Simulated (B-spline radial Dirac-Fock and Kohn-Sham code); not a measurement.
# Elastic scattering of 388 eV electrons by the Mc atom

These are calculated numbers from a radial finite-basis atomic code; the model is relativistic (Dirac) partial waves in the static field of the Dirac-Fock atom with Furness-McCarthy exchange, without polarisation or absorption potentials.

Input file task.json (cfg lists n, l and occupation; rrms is the nuclear radius in fm):

```json
{"items": [{
  "Z": 115,
  "q": 0,
  "cfg": [[1, 0, 2], [2, 0, 2], [2, 1, 6], [3, 0, 2], [3, 1, 6], [3, 2, 10], [4, 0, 2], [4, 1, 6], [4, 2, 10], [4, 3, 14], [5, 0, 2], [5, 1, 6], [5, 2, 10], [5, 3, 14], [6, 0, 2], [6, 1, 6], [6, 2, 10], [7, 0, 2], [7, 1, 3]],
  "A": 290,
  "rrms": 6.1036,
  "do": "elastic",
  "energies": [[388.0, 0]],
  "theta": [5, 10, 15, 20, 25, 30, 35, 40, 45, 50, 55, 60, 65, 70, 75, 80, 85, 90, 95, 100, 105, 110, 115, 120, 125, 130, 135, 140, 145, 150, 155, 160, 165, 170, 175]
}]}
```

Command: `python xray2_run.py task.json out`

```csv
θ (°),dσ/dΩ (a₀²/sr),Sherman function
5,142,0.002
10,53.3,0.004
15,14.8,-0.004
20,2.72,-0.071
25,0.657,-0.244
30,1.50,-0.010
35,2.21,0.066
40,1.98,0.122
45,1.15,0.207
50,0.369,0.403
55,0.0392,0.360
60,0.166,-0.691
65,0.476,-0.418
70,0.674,-0.332
75,0.630,-0.308
80,0.408,-0.315
85,0.174,-0.295
90,0.0588,0.279
95,0.0784,0.787
100,0.153,0.520
105,0.186,0.387
110,0.142,0.325
115,0.0652,0.170
120,0.0368,-0.642
125,0.105,-0.477
130,0.241,-0.264
135,0.352,-0.178
140,0.352,-0.141
145,0.228,-0.132
150,0.0668,-0.134
155,0.0185,0.455
160,0.204,0.093
165,0.636,0.035
170,1.19,0.016
175,1.65,0.006
```

The total elastic cross section is 20.5 a₀², the first transport cross section 3.66 a₀² and the second, weighted with (3/2) sin²θ, 4.74 a₀². The mean deflection is ⟨1 − cos θ⟩ = 0.179, and 5.8 % of the collisions scatter beyond 90°.

On this grid of angles the cross section has minima near 25°, 55°, 90°, 120°, 155°, from interference among the few low partial waves with large phase shifts.
